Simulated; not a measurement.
## Nudged elastic band run: BBrH4O

Input:

```yaml
crystal:
  periodic: [false, false, false]
  atoms:
    - { symbol: B, position_ang: [-0.11261, -0.528087, -0.030132] }
    - { symbol: O, position_ang: [-0.479053, 0.216996, 1.037774] }
    - { symbol: H, position_ang: [-1.163981, -0.183687, 1.585283] }
    - { symbol: H, position_ang: [0.742141, -0.067453, -0.745055] }
    - { symbol: H, position_ang: [-0.637688, -1.600885, -0.228842] }
    - { symbol: Br, position_ang: [0.697061, 3.254428, 1.956461] }
    - { symbol: H, position_ang: [0.20243, 1.964387, 1.56431] }
basis:
  gaussian: { orbitals: def2-SVP }
hamiltonian:
  xc: pbe0
neb:
  order_check: false
  images: 9
  f_tol: 0.05
  max_iterations: 60
  spring: 50.0
  final_atoms:
    - { symbol: B, position_ang: [0.01475212, 0.35116534, 0.06168794] }
    - { symbol: O, position_ang: [-0.18398392, -0.10149846, 1.61802413] }
    - { symbol: H, position_ang: [-1.064387, 0.20110172, 1.89477741] }
    - { symbol: H, position_ang: [1.15054, 0.03142216, -0.19695862] }
    - { symbol: H, position_ang: [-0.89032518, -0.19679018, -0.52131685] }
    - { symbol: Br, position_ang: [-0.22008486, 2.35022244, 0.13610341] }
    - { symbol: H, position_ang: [0.44178884, 0.42007598, 2.14748157] }
  initial_path:
    images:
      - { positions_ang: [[-0.11261, -0.528087, -0.030132], [-0.479053, 0.216996, 1.037774], [-1.163981, -0.183687, 1.585283], [0.742141, -0.067453, -0.745055], [-0.637688, -1.600885, -0.228842], [0.697061, 3.254428, 1.956461], [0.20243, 1.964387, 1.56431]] }
      - { positions_ang: [[-0.07397404, -0.43738365, -0.01062186], [-0.4130971, 0.19455495, 1.1908399], [-1.15193616, -0.17154185, 1.67663967], [0.82959008, -0.08503169, -0.67245633], [-0.68271866, -1.30372131, -0.3144057], [0.58985253, 3.04448334, 1.6833238], [0.15058336, 1.81433921, 1.58647952]] }
      - { positions_ang: [[-0.03533807, -0.3466803, 0.00888828], [-0.3471412, 0.17211391, 1.3439058], [-1.13989133, -0.1593967, 1.76799634], [0.91703915, -0.10261037, -0.59985767], [-0.72774933, -1.00655762, -0.39996941], [0.48264405, 2.83453867, 1.41018661], [0.09873673, 1.66429141, 1.60864904]] }
      - { positions_ang: [[0.00329789, -0.25597694, 0.02839843], [-0.28118531, 0.14967286, 1.4969717], [-1.12784649, -0.14725156, 1.85935302], [1.00448823, -0.12018906, -0.527259], [-0.77277999, -0.70939393, -0.48553311], [0.37543558, 2.62459401, 1.13704941], [0.04689009, 1.51424362, 1.63081856]] }
      - { positions_ang: [[0.04193385, -0.16527359, 0.04790857], [-0.21522941, 0.12723181, 1.6500376], [-1.11580165, -0.13510641, 1.95070969], [1.09193731, -0.13776774, -0.45466033], [-0.81781066, -0.41223024, -0.57109681], [0.2682271, 2.41464935, 0.86391221], [-0.00495654, 1.36419582, 1.65298808]] }
      - { positions_ang: [[0.08056982, -0.07457024, 0.06741871], [-0.14927351, 0.10479076, 1.80310349], [-1.10375682, -0.12296126, 2.04206636], [1.17938638, -0.15534643, -0.38206167], [-0.86284132, -0.11506655, -0.65666052], [0.16101863, 2.20470469, 0.59077502], [-0.05680318, 1.21414803, 1.6751576]] }
      - { positions_ang: [[0.06740628, 0.01057688, 0.06627255], [-0.15621559, 0.06353292, 1.76608762], [-1.09588285, -0.05814866, 2.01260857], [1.17361711, -0.11799271, -0.34504106], [-0.86833809, -0.13141127, -0.62959178], [0.08479793, 2.23380824, 0.4998407], [0.04291523, 1.05533362, 1.76962239]] }
      - { positions_ang: [[0.05424274, 0.09572399, 0.0651264], [-0.16315768, 0.02227507, 1.72907175], [-1.08800889, 0.00666393, 1.98315078], [1.16784783, -0.08063899, -0.30802045], [-0.87383486, -0.147756, -0.60252305], [0.00857723, 2.26291179, 0.40890638], [0.14263363, 0.89651921, 1.86408719]] }
      - { positions_ang: [[0.0410792, 0.18087111, 0.06398025], [-0.17009976, -0.01898277, 1.69205588], [-1.08013493, 0.07147653, 1.95369299], [1.16207855, -0.04328528, -0.27099984], [-0.87933163, -0.16410073, -0.57545431], [-0.06764347, 2.29201534, 0.31797206], [0.24235203, 0.7377048, 1.95855198]] }
      - { positions_ang: [[0.02791566, 0.26601822, 0.06283409], [-0.17704184, -0.06024062, 1.65504], [-1.07226096, 0.13628912, 1.9242352], [1.15630927, -0.00593156, -0.23397923], [-0.8848284, -0.18044546, -0.54838558], [-0.14386417, 2.32111889, 0.22703773], [0.34207044, 0.57889039, 2.05301678]] }
      - { positions_ang: [[0.01475212, 0.35116534, 0.06168794], [-0.18398392, -0.10149846, 1.61802413], [-1.064387, 0.20110172, 1.89477741], [1.15054, 0.03142216, -0.19695862], [-0.89032518, -0.19679018, -0.52131685], [-0.22008486, 2.35022244, 0.13610341], [0.44178884, 0.42007598, 2.14748157]] }
```

Launched with:

```bash
$ dft run input.yaml --threads 1 --pin off --max-ram 2048MiB --backend cpu --events-out ev --progress --plain --runs-dir out
```

Output, in part (warnings, iteration lines, the closing report on the highest movable image, with atoms numbered from 0):

```
NEB end point (image 0): max|allowed force component| = 3.031e-3 eV/Å (the criterion of neb.relax_end_points is 1.000e-2)
NEB end point (image 10): max|allowed force component| = 5.925e-3 eV/Å (the criterion of neb.relax_end_points is 1.000e-2)
NEB iter   1: max|band force component| = 9.526e0 eV/Å  barrier→ = 2.6651 eV  barrier← = 2.6297 eV  Δτ_max = 0.1960 Å  (256 SCF iters)
NEB iter   2: max|band force component| = 7.243e0 eV/Å  barrier→ = 1.5099 eV  barrier← = 1.4745 eV  Δτ_max = 0.1854 Å  (261 SCF iters)
NEB iter   3: max|band force component| = 6.811e0 eV/Å  barrier→ = 1.2133 eV  barrier← = 1.1779 eV  Δτ_max = 0.2000 Å  (261 SCF iters)
NEB iter   4: max|band force component| = 5.764e0 eV/Å  barrier→ = 1.1067 eV  barrier← = 1.0713 eV  Δτ_max = 0.1966 Å  (264 SCF iters)
NEB iter   5: max|band force component| = 1.787e0 eV/Å  barrier→ = 0.8383 eV  barrier← = 0.8030 eV  Δτ_max = 0.1295 Å  (258 SCF iters)
NEB iter   6: max|band force component| = 1.034e0 eV/Å  barrier→ = 0.7307 eV  barrier← = 0.6953 eV  Δτ_max = 0.1026 Å  (250 SCF iters)
NEB iter   7: max|band force component| = 6.777e-1 eV/Å  barrier→ = 0.6727 eV  barrier← = 0.6373 eV  Δτ_max = 0.0845 Å  (245 SCF iters)
NEB iter   8: max|band force component| = 7.718e-1 eV/Å  barrier→ = 0.6794 eV  barrier← = 0.6440 eV  CI = image 7  Δτ_max = 0.2000 Å  (253 SCF iters)
NEB iter   9: max|band force component| = 7.498e-1 eV/Å  barrier→ = 0.8454 eV  barrier← = 0.8100 eV  CI = image 7  Δτ_max = 0.0943 Å  (247 SCF iters)
NEB iter  10: max|band force component| = 5.116e-1 eV/Å  barrier→ = 0.7915 eV  barrier← = 0.7561 eV  CI = image 7  Δτ_max = 0.0999 Å  (239 SCF iters)
NEB iter  11: max|band force component| = 7.296e-1 eV/Å  barrier→ = 0.7798 eV  barrier← = 0.7444 eV  CI = image 7  Δτ_max = 0.0499 Å  (256 SCF iters)
NEB iter  12: max|band force component| = 1.370e-1 eV/Å  barrier→ = 0.7751 eV  barrier← = 0.7398 eV  CI = image 7  Δτ_max = 0.0254 Å  (245 SCF iters)
NEB iter  13: max|band force component| = 5.855e-2 eV/Å  barrier→ = 0.7737 eV  barrier← = 0.7383 eV  CI = image 7  Δτ_max = 0.0283 Å  (238 SCF iters)
NEB iter  14: max|band force component| = 3.550e-2 eV/Å  barrier→ = 0.7732 eV  barrier← = 0.7378 eV  CI = image 7  Δτ_max = 0.0000 Å  (431 SCF iters)
Total energy: -72813.05367866 eV, -2675.8303682303 hartree
Atom 0 at     0.029352     0.029234     0.180060 Å, force    -0.010045     0.003952    -0.003878 eV/Å
Atom 1 at    -0.114011    -0.077569     1.638917 Å, force     0.036347    -0.008251     0.013974 eV/Å
Atom 2 at    -1.031369    -0.236798     1.896252 Å, force    -0.011051     0.016469    -0.009902 eV/Å
Atom 3 at     1.143954    -0.154496    -0.223171 Å, force    -0.002817    -0.006021     0.003970 eV/Å
Atom 4 at    -0.962329    -0.155679    -0.478960 Å, force     0.004360     0.000060     0.004131 eV/Å
Atom 5 at     0.135715     2.433853     0.519823 Å, force     0.000153     0.024502    -0.005484 eV/Å
Atom 6 at     0.046988     1.217154     1.606878 Å, force    -0.016947    -0.030710    -0.002812 eV/Å
Dipole moment:    -0.354300    -0.320838     0.339100 e Å
```

The run converged. Another band between the same ends (9 images) ends at a top of the same energy, where a vibrational analysis finds 1 clearly imaginary mode. The orbitals stay closed-shell, which can raise the energy where a bond breaks towards radicals; this wasn't checked here.

Final band (atoms are numbered from 1 in the order of the input):

```tsv
image	path coordinate (Å)	energy (eV)	Br6–H7 (Å)	B1–Br6 (Å)	O2–H7 (Å)
0	0.00	0.00	1.44	4.35	1.95
1	0.47	0.01	1.44	4.25	1.95
2	0.95	0.03	1.43	4.09	1.98
3	1.42	0.05	1.43	3.89	2.06
4	1.90	0.09	1.43	3.64	2.14
5	2.37	0.14	1.43	3.27	2.10
6	2.84	0.34	1.45	2.83	1.78
7	3.32	0.77	1.63	2.43	1.31
8	3.83	0.19	2.10	2.10	1.00
9	4.35	0.05	2.59	2.02	0.98
10	4.86	0.04	2.87	2.01	0.97
```

The run took 2.4 min on 1 thread of AMD EPYC 9R45 96-Core Processor (Zen 5) (shared host), peak memory 0.2 GiB.
